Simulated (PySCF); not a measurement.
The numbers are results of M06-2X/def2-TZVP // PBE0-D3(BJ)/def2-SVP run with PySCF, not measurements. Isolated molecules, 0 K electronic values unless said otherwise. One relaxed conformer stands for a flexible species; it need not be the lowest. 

Reference species (SMILES): `[Cl][Ge]([Cl])([Cl])[Cl]` (neutral, multiplicity 1).

```
Quantity                  Value
----------------------  -------
HOMO–LUMO gap           9.95 eV
S1 oscillator strength    0.000
```

Changed species: `C[O][Ge]([Cl])([Cl])[O]C` (C–O–Ge–Cl torsion 58°, Cl–Ge–O–C torsion 58°) (2 of 4 Cl replaced by OCH3; the reference has 0 of 4 Cl replaced by OCH3).

**Question.** Predict the effect on the HOMO–LUMO gap and S1 oscillator strength.

**Answer.** the HOMO–LUMO gap increases by 0.52 eV, to 10.47 eV; the S1 oscillator strength hardly moves.
